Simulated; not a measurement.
Reactions of `B[SiH2]SC#N`.

Program: an electronic-structure code. Geometries: PBE0-D4/def2-TZVP. ΔE: electronic, gas phase. CCSD(T)/CBS is the MP2 limit (def2-TZVPP, def2-QZVPP) plus CCSD(T) − MP2 in def2-TZVPP, frozen cores. This one scheme is used for every species. Functionals use def2-TZVPP. def2 core potentials past Kr. For Ge, Se, Sn outer-core shells are correlated without core-valence functions, which leaves a few kJ/mol of doubt a bond. Scalar relativity is left out up to krypton. Each species was taken in one conformer, which may not be the lowest. Close contacts that the SMILES don't draw, and that count in the energies: S···B 2.08 Å in `B[SiH2]SC#N`; F···B 1.87 Å in `B[SiH2]C(B)F`; Se···B 2.25 Å in `B[SiH](F)[SeH]`; Cl···B 2.25 Å in `B[SiH2][SiH](C)Cl`.

```tsv
reaction	B2PLYP (kcal/mol)	PBE0-D4 (kcal/mol)	MP2/CBS(def2) (kcal/mol)
`B[SiH2]SC#N` + `B[SiH2]CF` → `B[SiH2]C(B)F` + `N#CS[SiH3]`	-9.2	-6.6	-8.2
`B[SiH2]SC#N` + `N[SiH2]F` → `BN[SiH2]F` + `N#CS[SiH3]`	-36.4	-30.3	-33.7
`B[SiH2]SC#N` + H₂ → `N#CS[SiH3]` + BH₃	-8.5	-1.5	-4.5
`B[SiH2]SC#N` + `F[SiH2][SeH]` → `B[SiH](F)[SeH]` + `N#CS[SiH3]`	-1.7	-1.8	-0.7
`B[SiH2]SC#N` + `CB[SiH2]S` → `BS[SiH2]BC` + `N#CS[SiH3]`	-26.7	-22.0	-25.5
`B[SiH2]SC#N` + `C[SiH2][SiH](C)Cl` → `B[SiH2][SiH](C)Cl` + `C[SiH2]SC#N`	-0.6	-0.5	-0.6
`B[SiH2]SC#N` + `CB([SiH3])S` → `BB([SiH3])S` + `C[SiH2]SC#N`	-6.1	-2.4	-3.8
`B[SiH2]SC#N` + `[CH3][SnH3]` → `[BH2][SnH2][CH3]` + `N#CS[SiH3]`	-0.2	4.9	0.8
`B[SiH2]SC#N` + `O=[C](O)[GeH3]` → `BO[C](=O)[GeH3]` + `N#CS[SiH3]`	-30.6	-23.1	-27.9
```

Task: Give the CCSD(T)/CBS values in the same order. (Best estimate.)

Result: Computed: -8.3, -34.5, -6.2, -1.1, -25.5, -1.1, -5.0, -0.2, -28.9 kcal/mol.

Largest T1 diagnostic: 0.016, for `BB([SiH3])S`.

Wall-clock times of runs on species here (2 to 11 atoms): CCSD(T)/def2-QZVPP single point (2 runs), 0.15 to 4.6 s each on 2 threads; PBE0-D4/def2-TZVP vibrational analysis (15 runs), 0.15 s to 3.3 min each on 2 to 4 threads. They ran on various AMD EPYC, Arm Neoverse and Intel Xeon processors (where recorded). Some hosts were shared with other jobs. The program was a development build.
